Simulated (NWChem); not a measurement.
```csv
,SMILES,formula,geometry optimised at
A,C=C=C1OCO1,C4H4O2,B3LYP/6-31G* (spherical d)
B,C[O][Ge][OH],"CH4GeO2, singlet",B3LYP/6-31G* (spherical d)
C,O=C1CC(=O)C1,C4H4O2,B3LYP/6-31G* (spherical d)
D,CC(=O)[SiH3],C2H6OSi,PBE0/def2-SVP
```

Rank by dipole moment, lowest first, as NWChem gives it at r2SCAN/def2-TZVP. Flexible species stand in one conformer each, which need not be the lowest.

C (0.00 D), A (0.89 D), B (1.57 D), D (2.44 D)
